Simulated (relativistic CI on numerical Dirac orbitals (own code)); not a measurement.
## Fl XCVII: q coefficients and field-shift factors

Method of calculation: Dirac-Coulomb-Breit CI, separate exchange-only KLI orbitals for each configuration, derivatives by finite differences, unscaled Slater integrals, QED left out (own radial code, finite nucleus).

Configurations in the expansion (outside the closed core [Ne]): 3s²3p⁶, 3s²3p⁵3d, 3s3p⁶3d, 3s²3p⁵4s, 3p⁶3d², 3p⁵3d³, 3p⁵3d²4s. Double excitations out of closed p, d and f shells are left out; levels of such configurations are missing from the list, as are those of other unlisted configurations, and high levels can miss mixing partners.

With x = (α/α₀)² − 1 an excitation energy changes as ω = ω₀ + qx; K = 2q/ω₀ is the relative enhancement. Terms are leading LS components, so labels can repeat. The field-shift factor is F = δν/δ⟨r²⟩ for the transition from the lowest level.

Lowest level 3s²3p⁶ ¹S0.

```csv
Level,ω₀ (cm⁻¹),q (cm⁻¹),F (GHz/fm²)
3s²3p⁵3d ³P°0,3455869,481900,1110
3s²3p⁵3d ³P°1,3633028,481900,1120
3s²3p⁵3d ³F°3,3636700,441200,1110
3s²3p⁵3d ³D°2,3710951,469000,1120
3s²3p⁵3d ³F°4,8147452,5.305e+06,2600
3s²3p⁵3d ¹D°2,8238085,5.332e+06,2610
3s²3p⁵3d ³D°3,8387135,5.336e+06,2620
3s²3p⁵3d ¹P°1,8796888,5.382e+06,2610
3s²3p⁵3d ³F°2,29757711,4.846e+07,-103000
3s²3p⁵3d ³D°1,30326879,4.868e+07,-103000
3s3p⁶3d ³D1,33390213,4.831e+07,-436000
3s3p⁶3d ³D2,33501876,4.834e+07,-436000
3s²3p⁵3d ³P°2,34420503,5.343e+07,-102000
3s²3p⁵3d ³F°3,34484818,5.342e+07,-102000
3s3p⁶3d ³D3,37997434,5.319e+07,-435000
3s3p⁶3d ¹D2,38220036,5.33e+07,-436000
3s²3p⁵4s ³P°2,47411687,-1.596e+07,175000
3s²3p⁵4s ¹P°1,47476069,-1.591e+07,175000
3p⁶3d² ³F2,67032084,9.671e+07,-873000
3p⁶3d² ³P0,67409760,9.678e+07,-873000
3p⁵3d³ ³D°2,70535842,9.717e+07,-871000
3p⁵3d³ ³P°1,70652312,9.72e+07,-871000
3p⁵3d³ ³F°3,70663497,9.715e+07,-871000
```

At this charge energies of transitions that change n are usually good to better than 1 %, and those within a shell (Δn = 0) to a few per cent.

Task: Which transition from the lowest level has the largest |K|?

Result: 3s²3p⁵3d ³F°2 at 29757711 cm⁻¹, K = 3.26.
